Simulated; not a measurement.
Reaction (hydrogenolysis of a C–F bond): `FB1NC1F` + H₂ → `FB1CN1` + H–F

Isolated molecules relaxed with PBE0-D4/def2-TZVP; ΔE leaves out vibrations. CCSD(T)/CBS adds triple-zeta CCSD(T) − MP2 to the extrapolated MP2 energy (def2 sets, frozen cores). This one scheme is used for every species. Functionals use def2-TZVPP. B3LYP here is the variant with VWN-RPA as its local correlation; programs differ in this.

**Question.** Is it downhill or uphill in electronic energy at CCSD(T)/CBS, and by how much? (An estimate is asked.)

**Answer.** The program gave: Downhill: ΔE = -19.5 kcal/mol.

**Question.** What do these levels give: revPBE-D4, BLYP-D4, B3LYP-D4, r2SCANh-D4, ωB97M-V, B2PLYP, PBE-QIDH, BLYP, r2SCANh, CCSD/def2-TZVPP, HF/CBS(def2), CCSD/CBS(def2)? (Best estimate.)

**Answer.** The program gave: revPBE-D4 -14.8, BLYP-D4 -14.3, B3LYP-D4 -16.1, r2SCANh-D4 -16.0, ωB97M-V -16.6, B2PLYP -17.5, PBE-QIDH -19.0, BLYP -14.9, r2SCANh -16.0, CCSD/def2-TZVPP -19.5, HF/CBS(def2) -19.3, CCSD/CBS(def2) -20.2 kcal/mol.

Largest T1 diagnostic among the species: 0.013.

From r2SCAN to r2SCAN0 (25 % exact exchange), in def2-TZVPP and without D4, ΔE moves by −2.0 kcal/mol. Leaving LDA and LC-ωPBE aside and taking each functional with its dispersion term where it has one, the values spread over 4.7 kcal/mol, from PBE-QIDH to BLYP-D4. LDA lies +1.0 kcal/mol from PBE without D4. At CCSD(T), def2-SVP lies +4.4 kcal/mol from the extrapolated value and def2-TZVPP +0.7 kcal/mol.

Wall-clock times of runs on species here (2 to 7 atoms): revPBE-D4/def2-TZVPP single point (4 runs), 0.1 to 1.8 s each; PBE0-D4/def2-TZVPP single point (4 runs), 0.05 to 2.6 s each; B97M-V/def2-TZVPP single point (4 runs), 0.15 to 9.5 s each; PBE0-D4/def2-TZVP vibrational analysis (4 runs), 0.15 to 89 s each. They ran on 2 threads of Arm Neoverse V1 or Arm Neoverse V2 (where recorded). Some hosts were shared, so the times are rough. The program was a development build.
